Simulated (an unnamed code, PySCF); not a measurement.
S2 (SMILES S=S), triplet, geometry from GFN2-xTB, with bond 1-2 at 1.4 times its length. Base run: CASSCF(6,5)/cc-pVDZ in PySCF. It ended on an excited triplet, with its four π orbitals about equally filled, and every ΔE is measured from that state; the variants need not stay on it.

The PySCF input:
```python
from pyscf import gto, scf, mcscf
import numpy

mol = gto.Mole()
mol.atom = '''
    S     0.00000000    0.00000000   -1.71003775
    S     0.00000000    0.00000000    0.95002097
'''
mol.basis = 'cc-pvdz'
mol.spin = 2
mol.verbose = 4
mol.build()

mf = scf.ROHF(mol)
mf.kernel()
mc = mcscf.CASSCF(mf, 5, 6)
mc.fix_spin_(ss=2.0)
mc.kernel()
occ = numpy.linalg.eigvalsh(mc.fcisolver.make_rdm1(mc.ci, mc.ncas, mc.nelecas))[::-1]
ss = mc.fcisolver.spin_square(mc.ci, mc.ncas, mc.nelecas)[0]
print('natural occupations', occ.round(4), ' <S^2>', round(ss, 4))
```

Programs used: unnamed code, PySCF; a row that names a program was run with it.

Variants of this job, named by their change:

```csv
change,ΔE vs base (kcal/mol),natural occupations,<S^2> of the state,outcome
base,0.000,1.50 1.50 1.49 1.49 0.01,2.00,converged
"active space = 10 electrons, 9 orbitals",-,-,-,not converged
"active space = 6 electrons, 8 orbitals",-24.36,1.86 1.86 1.12 1.12 0.01 0.01 0.01 0.01,2.00,converged
orbitals = fixed (CASCI),1.50,1.50 1.50 1.49 1.49 0.01,2.00,converged
"active space = 2 electrons, 3 orbitals",…,…,2.00,converged
conv_tol = 1e-5,0.000,1.50 1.50 1.49 1.49 0.01,2.00,converged
fix_spin_ = off,…,…,2.00,converged
"active space = 6 electrons, 6 orbitals",…,…,2.00,converged
code = unnamed,-34.62,-,-,converged
state_average = 2 states,0.002,-,-,converged
"code = unnamed; correction = SC-NEVPT2, all electrons",-161.4,-,-,converged
```

Task: Some entries are withheld; supply them.

Result: 
- active space = 2 electrons, 3 orbitals, ΔE vs base (kcal/mol): 35.12
- active space = 2 electrons, 3 orbitals, natural occupations: 1.00 1.00 0.00
- fix_spin_ = off, ΔE vs base (kcal/mol): -7.38
- fix_spin_ = off, natural occupations: 1.71 1.71 1.28 1.28 0.01
- active space = 6 electrons, 6 orbitals, ΔE vs base (kcal/mol): -13.01
- active space = 6 electrons, 6 orbitals, natural occupations: 1.90 1.90 1.09 1.09 0.01 0.01

With fix_spin_ off, <S^2> is still 2.00: the energy drops because the solver landed on a lower triplet, with π fuller than π*, not because the spin constraint costs energy. The (6,6) and (6,8) runs show this filling too, so their steps include the change of state. The two unnamed-code rows start from different ROHF solutions.

Active orbitals are taken around the Fermi level unless the row says otherwise; CASSCF can end in different local minima, and two programs can end on different orbitals. State-averaged rows give the lowest state.

Open shells are given as the SCF converged; they aren't shown to be the lowest states, and a large step between rows can be another state.

The unnamed code warned in this series: other orbitals give a lower active-space energy.
